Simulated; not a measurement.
The numbers below are computed, except where a source is named.
Problem. Code: a radial shooting solver on a logarithmic mesh with Libxc functionals. Model: scalar-relativistic Kohn-Sham, LB94 model potential, spin-polarised, spherical densities, finite nucleus; open shells are filled with parallel spins first (spin-orbit coupling, left out, can overturn this in heavy ions); Fermi nuclear charge, rms radius of each element as measured or else 0.836 A^(1/3) + 0.57 fm. Response by self-consistent Sternheimer equations with the Hartree and adiabatic LDA kernel, the relativistic mass of each level held fixed and spin-orbit coupling left out. For heavy and open-shell atoms this level of theory can miss by tens of per cent. Rank P3+, Os+, Sm2+, Mn, Cf, Po, Tc, O3+, Pd (NIST ground configurations) by static dipole polarisability, largest first.

Solution. Cf 87.44, Tc 61.00, Mn 54.60, Po 42.10, Os+ 23.67, Pd 20.94, Sm2+ 9.272, P3+ 6.185, O3+ 1.362 bohr^3.

Timing: 9 timed runs behind this took 0.43 to 5.3 s of wall time each (median 3.2 s), on one thread (processor not recorded).
